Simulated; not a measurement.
Relaxation of CH$_{7}$SSbSi (11 atoms, charge 0, multiplicity 1), to a largest force component of 0.02 eV/Å in at most 50 steps.

These are results of an electronic-structure code, RKS PBE0-D4/def2-SVP, not measurements.

```xyz
11
Properties=species:S:1:pos:R:3:forces:R:3
C -0.680 1.974 0.392 -1.42 1.88 -1.66
Si -0.552 0.228 -0.122 -1.09 0.64 1.92
S 1.502 -0.244 -0.338 2.29 0.65 -1.45
Sb 1.113 -2.554 -0.952 -0.64 -2.20 -0.54
H -0.213 2.177 1.332 0.55 0.20 0.97
H -0.274 2.684 -0.397 -0.22 -0.69 0.80
H -1.778 2.268 0.489 1.02 -0.42 -0.03
H -1.192 0.031 -1.413 0.15 -0.35 -0.71
H -1.148 -0.611 0.951 0.07 -0.28 -0.13
H 2.712 -3.044 -0.650 0.30 0.16 0.02
H 2.765 -0.067 0.191 -1.01 0.40 0.81
```

Problem. Where does it end, and by what steps?

Solution. The run converged. After 15 steps the energy has fallen by 1.746 eV; H10 moved furthest, 1.03 Å.

```json
{"step": "0", "energy less start (eV)": "0.0000", "largest force component (eV/Å)": "2.288", "accepted": "yes"}
{"step": "1", "energy less start (eV)": "-0.9843", "largest force component (eV/Å)": "1.531", "accepted": "yes"}
{"step": "2", "energy less start (eV)": "-1.3036", "largest force component (eV/Å)": "1.495", "accepted": "yes"}
{"step": "3", "energy less start (eV)": "-1.4915", "largest force component (eV/Å)": "0.747", "accepted": "yes"}
{"step": "4", "energy less start (eV)": "-1.5649", "largest force component (eV/Å)": "0.301", "accepted": "yes"}
{"step": "5", "energy less start (eV)": "-1.5980", "largest force component (eV/Å)": "0.155", "accepted": "yes"}
{"step": "6", "energy less start (eV)": "-1.6238", "largest force component (eV/Å)": "0.195", "accepted": "yes"}
{"step": "7", "energy less start (eV)": "-1.6484", "largest force component (eV/Å)": "0.661", "accepted": "yes"}
{"step": "8", "energy less start (eV)": "-1.6672", "largest force component (eV/Å)": "0.693", "accepted": "yes"}
{"step": "9", "energy less start (eV)": "-1.7076", "largest force component (eV/Å)": "0.283", "accepted": "yes"}
{"step": "10", "energy less start (eV)": "-1.7323", "largest force component (eV/Å)": "0.183", "accepted": "yes"}
{"step": "11", "energy less start (eV)": "-1.7333", "largest force component (eV/Å)": "0.243", "accepted": "yes"}
{"step": "12", "energy less start (eV)": "-1.7452", "largest force component (eV/Å)": "0.050", "accepted": "yes"}
{"step": "13", "energy less start (eV)": "-1.7458", "largest force component (eV/Å)": "0.024", "accepted": "yes"}
{"step": "14", "energy less start (eV)": "-1.7459", "largest force component (eV/Å)": "0.024", "accepted": "yes"}
{"step": "15", "energy less start (eV)": "-1.7460", "largest force component (eV/Å)": "0.003", "accepted": "yes"}
```

```xyz
11
Properties=species:S:1:pos:R:3
C -0.644 2.028 0.333
Si -0.484 0.225 -0.144
S 1.648 -0.288 -0.365
Sb 1.368 -2.854 -0.265
H -0.189 2.226 1.315
H -0.170 2.682 -0.414
H -1.711 2.297 0.397
H -1.016 -0.066 -1.499
H -1.051 -0.677 0.895
H 2.427 -2.878 -1.621
H 2.076 0.144 0.853
```

Whether the end is a true minimum wasn't checked by a vibrational analysis.

Run time: 57 s on 2 threads of Arm Neoverse V2, on a shared host, peak memory 0.29 GiB.
